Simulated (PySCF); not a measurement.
Vibration and rotation of RaH

UHF-CCSD(T) constants of RaH, ²Σ⁺ (doublet), unpaired electrons σ ↑ (basis Ra cc-pVTZ-X2C, H cc-pVTZ-DK; spin-free X2C with a Gaussian nucleus; PySCF 2.14; masses 226.0254 and 1.0078 u):

| Quantity | Value |
| --- | --- |
| ωe | 1109.1 cm⁻¹ |
| ωexe | 16.3 cm⁻¹ |
| Be | 3.0952 cm⁻¹ |
| αe | 0.0693 cm⁻¹ |
| De to Ra + H | 1.62 eV |

Question: What force constant and bond length do these constants imply?

Answer: Reduced mass μred = 1.0034 u; k = 5.8918×10⁻⁷·μred·ωe² (u, cm⁻¹, mdyn/Å) = 0.727 mdyn/Å; Re = √(16.8576/(μred·Be)) (u, cm⁻¹, Å) = 2.330 Å.

Question: Estimate the centrifugal constant D from the Kratzer relation and find the Dunham coefficient a1.

Answer: D = 4Be³/ωe² = 9.64e-05 cm⁻¹; a1 = −1 − αeωe/(6Be²) = -2.34.

Correlated steps freeze 34 core orbitals. Spin–orbit coupling is left out. The state is the lowest determinant that a PBE0 search found; another state may lie lower at other levels.
